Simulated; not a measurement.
Reaction (redistribution): `[BH2][AlH][CH2][SiH3]` + `FC([SiH3])[TeH]` → `[SiH3][CH2][AlH][TeH]` + `BC(F)[SiH3]`

Calculated with an electronic-structure code (gas phase, PBE0-D4/def2-TZVP geometries, no zero-point term in ΔE). CCSD(T)/CBS adds triple-zeta CCSD(T) − MP2 to the extrapolated MP2 energy (def2 sets, frozen cores). DFT in def2-TZVPP. B3LYP here is the variant with VWN-RPA as its local correlation; programs differ in this. def2 core potentials past Kr. For Te outer-core shells are correlated without core-valence functions, which leaves a few kJ/mol of doubt a bond. One conformer a species, not always the lowest.

(1) Is it downhill or uphill in electronic energy at CCSD(T)/CBS, and by how much? (Estimate.)

(2) What do these levels give: B3LYP-D4, ωB97M-V, PBE0, SCS-MP2/def2-TZVPP, MP2/def2-QZVPP, HF/CBS(def2)? (Best estimate.)

Largest T1 diagnostic among the species: 0.013.

Results:

(1) The calculation gave: Downhill: ΔE = -209.6 kJ/mol.

(2) The program gave: B3LYP-D4 -210.8, ωB97M-V -217.8, PBE0 -217.1, SCS-MP2/def2-TZVPP -210.9, MP2/def2-QZVPP -219.3, HF/CBS(def2) -214.7 kJ/mol.

From PBE to PBE0 (25 % exact exchange), in def2-TZVPP and without D4, ΔE moves by −6.6 kJ/mol.

Wall-clock times of runs on species here (9 to 12 atoms): PBE0-D4/def2-TZVPP single point (4 runs), 3.3 to 4.3 s each; CCSD(T)/def2-TZVPP single point (4 runs), 94 s to 9.5 min each. They ran on 2 to 4 threads of various AMD EPYC and Arm Neoverse processors. The hosts were shared, so the times are rough. The program was a development build.
